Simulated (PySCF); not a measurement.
# Levels of Fm⁹⁵⁺ from EOM-EA-GCCSD

Reference: closed-shell Fm⁹⁶⁺, [He] 2s2; one electron is added. Calculated with PySCF 2.14, two-component X2C-1e with screened spin-orbit coupling, an uncontracted even-tempered set (16 s from 26 bohr⁻², ratio 2.6; 14 p from 34 bohr⁻², ratio 2.6; 7 d from 35 bohr⁻², ratio 2.8; 4 f from 650 bohr⁻², ratio 2.8); frozen nothing; the 26 highest virtual spinors dropped; of the others 56 kept and the rest restored at second order. No Breit or QED terms. Binding energies in eV.

| level | Koopmans | second order | EOM-CCSD |
| --- | --- | --- | --- |
| 2p1/2 | 39157.3 | 39155.5 | 39150.6 |
| 2p3/2 | 32919.3 | 32920.9 | 32920.9 |

For comparison, the ionisation energy of Fm⁹⁵⁺ is 39100 ± 400 eV (theoretical estimate listed by NIST; NIST Atomic Spectra Database, ionization energies).

Only part of the computed levels is shown.
